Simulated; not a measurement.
```yaml
crystal:
  periodic: [false, false, false]
  atoms:
    - {symbol: C, position_ang: [-1.229965, 0.828625, 0.108241]}
    - {symbol: In, position_ang: [0.022966, 0.320391, 0.010708]}
    - {symbol: C, position_ang: [1.196510, 0.108380, 0.914986]}
    - {symbol: N, position_ang: [0.078077, -0.985939, -0.731772]}
    - {symbol: F, position_ang: [0.719590, 0.653926, -1.173271]}
    - {symbol: H, position_ang: [-1.216330, 1.425734, 0.409325]}
    - {symbol: H, position_ang: [-1.356734, 0.703067, -0.740920]}
    - {symbol: H, position_ang: [-1.813457, 0.109656, 0.321464]}
    - {symbol: H, position_ang: [1.068705, 0.712405, 1.450172]}
    - {symbol: H, position_ang: [1.553924, -0.046747, 0.609325]}
    - {symbol: H, position_ang: [0.949178, -0.352024, 1.419372]}
    - {symbol: H, position_ang: [-0.467751, -1.130920, -0.938061]}
    - {symbol: H, position_ang: [0.485082, -1.402081, -0.670162]}
    - {symbol: H, position_ang: [0.312703, -0.707720, -1.404175]}
basis:
  gaussian: {orbitals: def2-SVP, point_charges: [{charge: -1.00, position_ang: [5.455, -0.333, -0.525]}]}
total_charge: 1
magnetization: {spin_polarized: true, initial_magnetization: 1}
hamiltonian: {xc: {name: HSE06}}
```

```sh
$ dft run in.yaml --threads 4 --pin off --events-out ev --progress --plain --max-ram 11315MiB
```

It prints (some lines left out):

```
Functional definition: HSE06
1357 factors; integrals over basis functions are off by at most 9.3e-4 eV
101 factors; integrals over basis functions are off by at most 2.0e-7 eV
mean field evaluation 1: about -11424.4975 eV, gradient 1.0e2 eV
mean field evaluation 2: about -11417.6985 eV, gradient 1.0e2 eV
mean field evaluation 4: about -11463.7851 eV, gradient 1.5e1 eV
mean field evaluation 8: about -11464.7441 eV, gradient 5.6e-1 eV
mean field evaluation 16: about -11465.2956 eV, gradient 2.5e-3 eV
mean field -11465.29558656 eV, -421.3418413495 hartree, gradient 7.5e-5 eV, S^2 0.753401; 0 other end points of the search recorded, 0 dependent functions left out
reference -11465.29564050 eV, -421.3418433318 hartree; 29, 28 occupied and 98, 99 virtual orbitals, 1357 factors
Total energy: -11465.29564050 eV, -421.3418433318 hartree
```

In this input the geometry is squeezed to about two thirds of its size. Self-consistency was reached. The result belongs to that input, not to the molecule as meant.
